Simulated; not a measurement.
Reactions of `[F][GeH2][O][GeH3]`.

Calculated with an electronic-structure code (gas phase, PBE0-D4/def2-TZVP geometries, no zero-point term in ΔE). CCSD(T)/CBS adds triple-zeta CCSD(T) − MP2 to the extrapolated MP2 energy (def2 sets, frozen cores). This one scheme is used for every species. Functionals use def2-TZVPP. def2 core potentials past Kr. For Ga, Ge, I, Se, Te outer-core shells are correlated without core-valence functions, which leaves a few kJ/mol of doubt a bond. Scalar relativity is left out up to krypton. Each species was taken in one conformer, which may not be the lowest.

```json
{"reaction": "`[F][GeH2][O][GeH3]` + `B1O[SiH2]1` → `[GeH3][B]1O[SiH2]1` + `[OH][GeH2][F]`", "ωB97M-V (kJ/mol)": "30", "CCSD(T)/CBS(def2) (kJ/mol)": "27"}
{"reaction": "`[F][GeH2][O][GeH3]` + HI → `[F][GeH2][I]` + `[OH][GeH3]`", "ωB97M-V (kJ/mol)": "-28", "CCSD(T)/CBS(def2) (kJ/mol)": "-27"}
{"reaction": "`[F][GeH2][O][GeH3]` + `[SiH3][SiH2]S` → `[SiH3][SiH2][S][GeH3]` + `[OH][GeH2][F]`", "ωB97M-V (kJ/mol)": "-19", "CCSD(T)/CBS(def2) (kJ/mol)": "-20"}
{"reaction": "`[F][GeH2][O][GeH3]` + `CCl` → `[F][GeH2][CH2]Cl` + `[OH][GeH3]`", "ωB97M-V (kJ/mol)": "74", "CCSD(T)/CBS(def2) (kJ/mol)": "74"}
{"reaction": "`[F][GeH2][O][GeH3]` + `CO[SiH2]S` → `CO[SiH2][S][GeH3]` + `[OH][GeH2][F]`", "ωB97M-V (kJ/mol)": "-22", "CCSD(T)/CBS(def2) (kJ/mol)": "-21"}
{"reaction": "`[F][GeH2][O][GeH3]` + `[OH][GaH2]` → `[GaH2][O][GeH3]` + `[OH][GeH2][F]`", "ωB97M-V (kJ/mol)": "5", "CCSD(T)/CBS(def2) (kJ/mol)": "5"}
{"reaction": "`[F][GeH2][O][GeH3]` + `[SiH3][SeH]` → `[SiH3][Se][GeH3]` + `[OH][GeH2][F]`", "ωB97M-V (kJ/mol)": "-30", "CCSD(T)/CBS(def2) (kJ/mol)": "-31"}
{"reaction": "`[F][GeH2][O][GeH3]` + `C=C[SiH2]S` → `C=C[SiH2][S][GeH3]` + `[OH][GeH2][F]`", "ωB97M-V (kJ/mol)": "-20", "CCSD(T)/CBS(def2) (kJ/mol)": "-20"}
{"reaction": "`[F][GeH2][O][GeH3]` + `[CH3][Zn][TeH]` → `[CH3][Zn][Te][GeH2][F]` + `[OH][GeH3]`", "ωB97M-V (kJ/mol)": "-34", "CCSD(T)/CBS(def2) (kJ/mol)": "-33"}
```

Largest T1 diagnostic: 0.017, for `B1O[SiH2]1`.

Wall-clock times of runs on species here (2 to 13 atoms): PBE0-D4/def2-TZVPP single point (21 runs), 0.35 to 5.5 s each on 2 to 4 threads, plus one NVIDIA H100 GPU for 3 of the runs; PBE0-D4/def2-TZVP vibrational analysis (16 runs), 3.6 s to 3.6 min each on 2 to 4 threads, plus one NVIDIA H100 GPU for 3 of the runs. They ran on various AMD EPYC, Arm Neoverse and Intel Xeon processors (where recorded). Some hosts and some GPUs were shared with other jobs. The program was a development build.
